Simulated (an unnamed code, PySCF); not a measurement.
Gas-phase reaction R1 + R2 → P1, each structure at its B3LYP-D3(BJ)/def2-TZVP stationary point, reached from a drawn start; harmonic modes at that level show minima.
R1, H2O (SMILES O) (charge 0, multiplicity 1, Z-matrix in Å and degrees):
```
O
H 1 0.9627
H 1 0.9627 2 105.24
```
R2: CH3O (SMILES C[O]), charge 0, multiplicity 2.
P1, CH5O2 (SMILES C[O].O) (charge 0, multiplicity 2):
```xyz
8

C     -0.7221    -0.4748    -0.8995
O     -0.7118     0.8452    -0.5496
H      0.2808    -0.9198    -0.8342
H     -1.3047    -0.9898    -0.1099
H     -1.2047    -0.6685    -1.8639
O      1.2928     0.3553     1.4395
H      0.6393     0.8020     0.8787
H      1.7306     1.0505     1.9389
```

P less R. No zero-point or thermal terms; singlets are restricted closed shells; open shells are unrestricted. One arrangement of each flexible species, with no search for the lowest. No counterpoise correction.

Frozen-core correlation throughout.

The values were computed with the unnamed code with Gaussian orbitals; PySCF for the D3/D4 terms. Each number belongs to the level named beside it.

One of these levels gives -210.5 meV for the reaction energy. Name it.
(A) HF/aug-cc-pVQZ
(B) HF/aug-cc-pVDZ
(C) SCS-MP2/aug-cc-pVTZ
(D) revPBE-D4/def2-TZVPPD

D, revPBE-D4/def2-TZVPPD. The others give -114.5 (HF/aug-cc-pVDZ), -93.2 (HF/aug-cc-pVQZ), -191.6 (SCS-MP2/aug-cc-pVTZ)
